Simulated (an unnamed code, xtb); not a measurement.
**Ligand exchange: C2H7ClSi2 + C2H3F3 → C2H7FSi2 + C2H3ClF2**

Species: C2H7ClSi2 `C=C[SiH2][SiH2]Cl`, singlet; C2H3F3 (1,1,1-trifluoroethane) `CC(F)(F)F`, singlet; C2H7FSi2 `C=C[SiH2][SiH2]F`, singlet; C2H3ClF2 (1-chloro-1,1-difluoroethane) `CC(F)(F)Cl`, singlet. The partners trade Cl for F: Si–Cl and C–F bonds give way to Si–F and C–Cl.

Shapes, held fixed at every level: PBE0-D4/def2-TZVP. Flexible molecules stand in one conformer, not always the lowest. Programs: unnamed code, xtb 6.7.1. The zero-point and thermal change to 298 K, harmonic and unscaled (PBE0-D4/def2-TZVP), is -1.6 kJ/mol.

```
                level                    kind  ΔH(298 K) (kJ/mol)  less CCSD(T)/CBS estimate core time (sum over the molecules)
             GFN0-xTB          semi-empirical               +39.8                      +35.5                                  –
    PBE-D4/def2-TZVPP                     GGA                +8.5                       +4.2                               41 s
  BHLYP-D4/def2-TZVPP           global hybrid               +12.7                       +8.4                               57 s
r2SCAN0-D4/def2-TZVPP           global hybrid               +15.3                      +11.0                               87 s
   wB97M-V/def2-TZVPP  range-separated hybrid               +10.3                       +6.0                            3.2 min
     CCSD(T)/def2-SVP   coupled cluster or CI               +30.6                      +26.3                               78 s
   CCSD(T)/def2-TZVPP   coupled cluster or CI                +8.4                       +4.1                             42 min
 CCSD(T)/CBS estimate   coupled cluster or CI                +4.3                        0.0                             48 min
```

The highest level, CCSD(T)/CBS estimate, gives ΔH(298 K) = +4.3 kJ/mol; the levels span +4.3 to +39.8. The column of differences is taken from that level and isn't an error. No measured value is set beside it here. The CBS estimate extrapolates MP2 from def2-TZVPP and def2-QZVPP and adds CCSD(T) − MP2 in the triple-zeta set, cores frozen. Core time is wall time times threads, on shared x86 and Arm servers, and rough.

Time and hardware: wall time, on various Arm Neoverse and Intel Xeon processors (where recorded): BHLYP-D4/def2-TZVPP single point in the unnamed code (4 runs, 8 to 12 atoms), 1.5 to 4.4 s each on 2 to 4 threads; wB97M-V/def2-TZVPP single point in the unnamed code (4 runs, 8 to 12 atoms), 4.6 to 16 s each on 2 to 4 threads; PBE0-D4/def2-TZVP vibrational analysis in the unnamed code (4 runs, 8 to 12 atoms), 60 s to 3.5 min each on 2 to 4 threads. Some hosts were shared, and the unnamed code was a development build.
